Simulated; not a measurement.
Relaxation of CH$_{4}$Cl$_{2}$Si (8 atoms, charge 0, multiplicity 1), to a largest force component of 0.03 eV/Å in at most 50 steps.

The calculation used RKS B3LYP/6-31G*.

```xyz
8
Properties=species:S:1:pos:R:3:forces:R:3
Si -0.747 -0.113 0.310 -0.13 -0.03 -0.05
H 1.492 -0.271 1.739 0.77 0.41 -0.56
Cl 2.492 0.256 1.022 -0.63 -0.39 0.58
C -1.021 1.490 -0.682 -0.04 0.00 -0.02
H -2.096 1.580 -0.905 0.03 0.00 -0.01
H -0.727 2.371 -0.100 0.01 0.00 0.01
H -0.492 1.498 -1.644 0.00 0.00 0.03
Cl -1.024 -1.537 -1.241 0.00 0.01 0.02
```

Task: Where does it end, and by what steps?

Result: The forces met the threshold. The force dipped under the threshold on the way, but the program's further checks kept it going. After 23 steps the energy has fallen by 0.126 eV; Cl3 moved furthest, 1.31 Å.

```json
{"step": "0", "energy less start (eV)": "0.0000", "largest force component (eV/Å)": "0.766", "accepted": "yes"}
{"step": "1", "energy less start (eV)": "-0.0276", "largest force component (eV/Å)": "0.716", "accepted": "yes"}
{"step": "2", "energy less start (eV)": "-0.0080", "largest force component (eV/Å)": "0.893", "accepted": "no"}
{"step": "3", "energy less start (eV)": "-0.0444", "largest force component (eV/Å)": "0.269", "accepted": "yes"}
{"step": "4", "energy less start (eV)": "-0.0544", "largest force component (eV/Å)": "0.230", "accepted": "yes"}
{"step": "5", "energy less start (eV)": "-0.0670", "largest force component (eV/Å)": "0.141", "accepted": "yes"}
{"step": "6", "energy less start (eV)": "-0.0679", "largest force component (eV/Å)": "0.772", "accepted": "yes"}
{"step": "7", "energy less start (eV)": "-0.0613", "largest force component (eV/Å)": "1.008", "accepted": "no"}
{"step": "8", "energy less start (eV)": "-0.0940", "largest force component (eV/Å)": "0.089", "accepted": "yes"}
{"step": "9", "energy less start (eV)": "-0.0997", "largest force component (eV/Å)": "0.068", "accepted": "yes"}
{"step": "10", "energy less start (eV)": "-0.1056", "largest force component (eV/Å)": "0.268", "accepted": "yes"}
{"step": "11", "energy less start (eV)": "-0.1153", "largest force component (eV/Å)": "0.092", "accepted": "yes"}
{"step": "12", "energy less start (eV)": "-0.1195", "largest force component (eV/Å)": "0.028", "accepted": "yes"}
{"step": "13", "energy less start (eV)": "-0.1181", "largest force component (eV/Å)": "0.258", "accepted": "no"}
{"step": "14", "energy less start (eV)": "-0.1212", "largest force component (eV/Å)": "0.137", "accepted": "yes"}
{"step": "15", "energy less start (eV)": "-0.1215", "largest force component (eV/Å)": "0.176", "accepted": "yes"}
{"step": "16", "energy less start (eV)": "-0.1189", "largest force component (eV/Å)": "0.326", "accepted": "no"}
{"step": "17", "energy less start (eV)": "-0.1245", "largest force component (eV/Å)": "0.032", "accepted": "yes"}
{"step": "18", "energy less start (eV)": "-0.1250", "largest force component (eV/Å)": "0.022", "accepted": "yes"}
{"step": "19", "energy less start (eV)": "-0.1252", "largest force component (eV/Å)": "0.066", "accepted": "yes"}
{"step": "20", "energy less start (eV)": "-0.1253", "largest force component (eV/Å)": "0.040", "accepted": "yes"}
{"step": "21", "energy less start (eV)": "-0.1257", "largest force component (eV/Å)": "0.003", "accepted": "yes"}
{"step": "22", "energy less start (eV)": "-0.1258", "largest force component (eV/Å)": "0.049", "accepted": "yes"}
{"step": "23", "energy less start (eV)": "-0.1259", "largest force component (eV/Å)": "0.024", "accepted": "yes"}
```

```xyz
8
Properties=species:S:1:pos:R:3
Si -0.201 0.092 -0.165
H 1.832 -0.212 1.374
Cl 2.873 -0.263 2.166
C -1.198 1.566 -0.833
H -2.266 1.464 -0.594
H -0.832 2.511 -0.414
H -1.122 1.618 -1.929
Cl -1.210 -1.503 -1.107
```

Time of the run: 100 s on 1 thread of Arm Neoverse V1, with other jobs on the host, peak memory 0.19 GiB.
